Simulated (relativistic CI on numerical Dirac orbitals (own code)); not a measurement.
Radial Dirac CI calculation of Ho17+.

Command:

```sh
python run_levels.py task.json out
```

Input:

```
atom Ho  Z=67  charge=17  electrons=50
nucleus A=165  rms_radius_fm=5.2022
hamiltonian dirac-coulomb  breit=off  qed=on  c_scale=1
orbitals kli  potential=per-configuration
slater_scale 1
correlation none
mixing on
grid step=0.0125 r_max=8.3
scf mixing=0.4 start=green max_iterations=150 tolerance=2e-08 node_fill=0.05
configurations
  [Kr] 4d10 4f4
end
```

Output:

```
SCF 1: [Kr] 4d10 4f4
 iter      energy (Ha)   residual   last orbital (Ha)
    1    -12359.100878   5.82e+00    -33.46069
    2    -12488.819970   2.76e+00    -22.06299
    3    -12523.086684   3.12e-01    -14.51388
    4    -12523.635520   1.71e-01    -15.06875
    5    -12523.731284   2.82e-02    -14.60154
    6    -12523.733640   2.28e-03    -14.52248
    7    -12523.733803   9.36e-04    -14.51930
    8    -12523.733887   1.97e-05    -14.52183
    9    -12523.733889   1.30e-05    -14.52189
   10    -12523.733888   6.04e-08    -14.52185
   11    -12523.733888   2.62e-08    -14.52185
   12    -12523.733888   1.22e-10    -14.52185
orbital energies (Ha): 3d5/2 -64.2947  4s -30.0814  4p1/2 -27.1842  4p3/2 -25.6115  4d3/2 -20.8047  4d5/2 -20.5012  4f5/2 -14.5829  4f7/2 -14.5219
configuration averages (Ha): Dirac-Coulomb, Breit, QED
  4f4                         -12523.733888    0.000000    8.166782
levels: no., configuration, term, J, E (cm-1), weight
   1 4f4                    5I   4                0.0  0.93
   2 4f4                    5I   5             5499.9  0.97
   3 4f4                    5I   6            11138.7  0.97
   4 4f4                    5I   7            16698.9  0.94
   5 4f4                    5I   8            22097.1  0.88
   6 4f4                    5F   1            29324.5  0.89
   7 4f4                    5F   2            30007.2  0.78
   8 4f4                    5F   3            33503.6  0.87
   9 4f4                    5F   4            34720.0  0.43
  10 4f4                    5S   2            35740.8  0.82
  11 4f4                    3K   6            37368.9  0.95
  12 4f4                    5F   4            40620.7  0.49
  13 4f4                    5G   2            40627.2  0.82
  14 4f4                    5F   5            40651.3  0.70
lowest total energy -12515.958331 Ha
end: converged
```

Against the reference input this run has: Breit term off. The reference run ends at -12503.825619 Ha with Breit and QED terms.
